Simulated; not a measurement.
Reactions of CH₅BFNSi, SMILES `C=NB(F)[SiH3]`.

Computed with an electronic-structure code on PBE0-D4/def2-TZVP structures; ΔE is electronic, products minus reactants. CCSD(T)/CBS adds triple-zeta CCSD(T) − MP2 to the extrapolated MP2 energy (def2 sets, frozen cores). This one scheme is used for every species. DFT in def2-TZVPP. For Br outer-core shells are correlated without core-valence functions, which leaves a few kJ/mol of doubt a bond. Scalar relativity is left out up to krypton. Each species was taken in one conformer, which may not be the lowest.

```tsv
reaction	CCSD(T)/CBS(def2) (kJ/mol)
`C=NB(F)[SiH3]` + `N[SiH2][SiH2]Cl` → `[SiH3]N[SiH2][SiH2]Cl` + `C=NBF`	-70
`C=NB(F)[SiH3]` + `O[SiH](O)Br` → `O[SiH](Br)O[SiH3]` + `C=NBF`	?
`C=NB(F)[SiH3]` + `CNC1C=N1` → `CNB(F)[SiH3]` + `C=NC1C=N1`	-56
`C=NB(F)[SiH3]` + CH₄ → `C=NB(C)[SiH3]` + H–F	108
`C=NB(F)[SiH3]` + H₂O → `OB(F)[SiH3]` + `C=N`	-52
`C=NB(F)[SiH3]` + `CC#CS[SiH3]` → `[SiH3]C#CS[SiH3]` + `C=NB(C)F`	-86
`C=NB(F)[SiH3]` + HCl → `C=NB(F)Cl` + SiH₄	-94
`C=NB(F)[SiH3]` + `O[SiH](O)F` → `O[Si](O)(F)[SiH3]` + `C=NBF`	?
`C=NB(F)[SiH3]` + H–F → `C=NB(F)F` + SiH₄	?
`C=NB(F)[SiH3]` + `C=CCS` → `C=NBF` + `C=CCS[SiH3]`	-78
```

**Question.** Fill in the missing values. (Estimate.)

**Answer.** Computed: `C=NB(F)[SiH3]` + `O[SiH](O)Br` → `O[SiH](Br)O[SiH3]` + `C=NBF`: -121.3 kJ/mol; `C=NB(F)[SiH3]` + `O[SiH](O)F` → `O[Si](O)(F)[SiH3]` + `C=NBF`: -4.8 kJ/mol; `C=NB(F)[SiH3]` + H–F → `C=NB(F)F` + SiH₄: -147.2 kJ/mol.

Largest T1 diagnostic: 0.015, for `C=NB(C)[SiH3]`.

Wall-clock times of runs on species here (2 to 13 atoms): PBE0-D4/def2-TZVPP single point (26 runs), 0.15 to 10 s each on 2 to 4 threads; CCSD(T)/def2-TZVPP single point (26 runs), 0.25 s to 10 min each on 2 to 4 threads, plus one NVIDIA H100 GPU for one of the runs. They ran on various AMD EPYC, Arm Neoverse and Intel Xeon processors (where recorded). Some hosts and some GPUs were shared, so the times are rough. The program was a development build.
